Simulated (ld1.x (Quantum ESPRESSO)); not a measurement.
# Plane-wave convergence, TM potential for polonium

polonium, norm-conserving Troullier–Martins (Kleinman–Bylander form), made with ld1.x (Quantum ESPRESSO) 7.5 (PBE, fully relativistic). Core [Xe] 4f14, reference 5d10 6s2 6p3 (charge +1). Waves: 6s (bound): rc 1.45 bohr; 6p (bound): rc 1.95 bohr; 5d (bound): rc 2.02 bohr. Local part: all-electron potential smoothed inside 1.40 bohr (lloc = -2). Core correction: none.

Open shells are filled in proportion to 2j + 1 (rel_dist='average').

The pseudo-atom Hamiltonian at the reference potential is diagonalised in spherical Bessel functions j_l(qr) that vanish at 20 bohr, with q² up to the cutoff. All-electron valence levels (Ry): 6s -1.8285, 6p1/2 -1.1041, 6p3/2 -0.8977, 5d3/2 -3.2089, 5d5/2 -2.9555.

How do the lowest levels (Ry) of each channel move with the cutoff, and are there ghosts?

```json
{"cutoff (Ry)": "8", "s #1": "-1.7327", "s #2": "-0.3568", "s #3": "-0.1174", "p1/2 #1": "-1.0851", "p1/2 #2": "-0.2446", "p3/2 #1": "-0.8830", "d3/2 #1": "-0.9515", "d5/2 #1": "-0.9427", "f #1": "-0.0624", "f #2": "0.0249", "Σ f·Δε (mRy)": "21346.3"}
{"cutoff (Ry)": "12", "s #1": "-1.8821", "s #2": "-0.3795", "s #3": "-0.1236", "p1/2 #1": "-1.0960", "p1/2 #2": "-0.2451", "p3/2 #1": "-0.8924", "d3/2 #1": "-1.4956", "d5/2 #1": "-1.4639", "f #1": "-0.0627", "f #2": "0.0241", "Σ f·Δε (mRy)": "15928.7"}
{"cutoff (Ry)": "21", "s #1": "-2.5181", "s #2": "-1.5827", "s #3": "-0.3645", "p1/2 #1": "-1.1031", "p1/2 #2": "-0.2454", "p3/2 #1": "-0.8943", "d3/2 #1": "-2.5133", "d5/2 #1": "-2.3896", "f #1": "-0.0630", "f #2": "0.0233", "Σ f·Δε (mRy)": "6677.4"}
{"cutoff (Ry)": "30", "s #1": "-3.1288", "s #2": "-1.7889", "s #3": "-0.3732", "p1/2 #1": "-1.1036", "p1/2 #2": "-0.2461", "p3/2 #1": "-0.8968", "d3/2 #1": "-2.9762", "d5/2 #1": "-2.7789", "f #1": "-0.0630", "f #2": "0.0230", "Σ f·Δε (mRy)": "2071.7"}
{"cutoff (Ry)": "40", "s #1": "-3.2672", "s #2": "-1.8206", "s #3": "-0.3754", "p1/2 #1": "-1.1040", "p1/2 #2": "-0.2464", "p3/2 #1": "-0.8970", "d3/2 #1": "-3.1775", "d5/2 #1": "-2.9344", "f #1": "-0.0630", "f #2": "0.0230", "Σ f·Δε (mRy)": "269.4"}
{"cutoff (Ry)": "50", "s #1": "-3.2704", "s #2": "-1.8214", "s #3": "-0.3755", "p1/2 #1": "-1.1040", "p1/2 #2": "-0.2464", "p3/2 #1": "-0.8974", "d3/2 #1": "-3.2064", "d5/2 #1": "-2.9540", "f #1": "-0.0630", "f #2": "0.0230", "Σ f·Δε (mRy)": "33.9"}
{"cutoff (Ry)": "70", "s #1": "-3.2857", "s #2": "-1.8256", "s #3": "-0.3759", "p1/2 #1": "-1.1041", "p1/2 #2": "-0.2464", "p3/2 #1": "-0.8976", "d3/2 #1": "-3.2087", "d5/2 #1": "-2.9553", "f #1": "-0.0630", "f #2": "0.0230", "Σ f·Δε (mRy)": "8.3"}
{"cutoff (Ry)": "90", "s #1": "-3.2868", "s #2": "-1.8260", "s #3": "-0.3759", "p1/2 #1": "-1.1041", "p1/2 #2": "-0.2464", "p3/2 #1": "-0.8976", "d3/2 #1": "-3.2088", "d5/2 #1": "-2.9554", "f #1": "-0.0630", "f #2": "0.0230", "Σ f·Δε (mRy)": "5.8"}
{"cutoff (Ry)": "110", "s #1": "-3.2894", "s #2": "-1.8273", "s #3": "-0.3760", "p1/2 #1": "-1.1041", "p1/2 #2": "-0.2464", "p3/2 #1": "-0.8976", "d3/2 #1": "-3.2089", "d5/2 #1": "-2.9555", "f #1": "-0.0630", "f #2": "0.0230", "Σ f·Δε (mRy)": "2.5"}
{"cutoff (Ry)": "160", "s #1": "-3.2909", "s #2": "-1.8280", "s #3": "-0.3761", "p1/2 #1": "-1.1041", "p1/2 #2": "-0.2464", "p3/2 #1": "-0.8977", "d3/2 #1": "-3.2089", "d5/2 #1": "-2.9555", "f #1": "-0.0630", "f #2": "0.0230", "Σ f·Δε (mRy)": "0.9"}
{"cutoff (Ry)": "200", "s #1": "-3.2914", "s #2": "-1.8283", "s #3": "-0.3761", "p1/2 #1": "-1.1041", "p1/2 #2": "-0.2464", "p3/2 #1": "-0.8977", "d3/2 #1": "-3.2089", "d5/2 #1": "-2.9555", "f #1": "-0.0630", "f #2": "0.0230", "Σ f·Δε (mRy)": "0.3"}
{"cutoff (Ry)": "400", "s #1": "-3.2917", "s #2": "-1.8285", "s #3": "-0.3761", "p1/2 #1": "-1.1041", "p1/2 #2": "-0.2464", "p3/2 #1": "-0.8977", "d3/2 #1": "-3.2089", "d5/2 #1": "-2.9555", "f #1": "-0.0630", "f #2": "0.0230", "Σ f·Δε (mRy)": "0.0"}
```

Result: ghost states, extra bound levels that the all-electron valence spectrum of the same l lacks: s at -44.8 eV, p3/2 at -1.40 eV (a true bound ghost makes a file unfit for plane-wave use); 10 mRy is reached at 70 Ry and 1 mRy at 160 Ry.

Run time: the calculation behind this took 3.2 s of wall time on one thread (processor not recorded).
